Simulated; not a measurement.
Values are calculated unless marked as measured or tabulated.
Ionisation ladder of cobalt, from Co22+ to Co26+. Each ion is in the ground configuration listed by NIST, and IE = E(next ion) - E(this ion), with E = 0 for the bare nucleus. Code: a radial shooting solver on a logarithmic mesh with Libxc functionals. Model: Dirac Kohn-Sham, BLYP, spin-unpolarised, spherical densities, finite nucleus; open shells fill j = l - 1/2 first; Fermi nuclear charge, rms radius 3.7875 fm.

| species | configuration | E (hartree) | IE, Delta-SCF (eV) | -e(HOMO) (eV) | HOMO | <r> HOMO (bohr) | IE, NIST (eV) | kind | error (eV) |
|---|---|---|---|---|---|---|---|---|---|
| Co22+ | [He] 2s2 2p1 | -950.65661 | 1960.6 | 1903.8 | 2p1/2 | 0.200 | 1961 | semi-emp. | -0.2 |
| Co23+ | [He] 2s2 | -878.60487 | 2124.1 | 2076.7 | 2s1/2 | 0.232 | 2119 | semi-emp. | +4.7 |
| Co24+ | [He] 2s1 | -800.54655 | 2215.3 | 2170.9 | 2s1/2 | 0.230 | 2218.9 | theory | -3.6 |
| Co25+ | [He] | -719.13620 | 9591.6 | 9386.6 | 1s1/2 | 0.0557 | 9544.2 | theory | +47.4 |
| Co26+ | 1s1 | -366.65159 | 9977.1 | 9794.1 | 1s1/2 | 0.0550 | 10012.1 | theory | -35.0 |

Reference values: NIST Atomic Spectra Database (exp. = measured, semi-emp. = semi-empirical, theory = theoretical value adopted there). Errors are taken from the NIST values before rounding. The ionisation energy per charge of the ion left behind rises most, in proportion, at Co25+ ([He]), from 88.612 to 368.91 eV. Spin polarisation and multiplet splitting are left out, so open shells lie too high by an amount that depends on their filling.

Beside tabulated values, note that spin-unpolarised runs miss the spin-polarisation part of the exchange energy of open shells.

Time and hardware: 5 timed runs behind this took 0.03 to 0.04 s of wall time each (median 0.04 s), on one thread (processor not recorded).
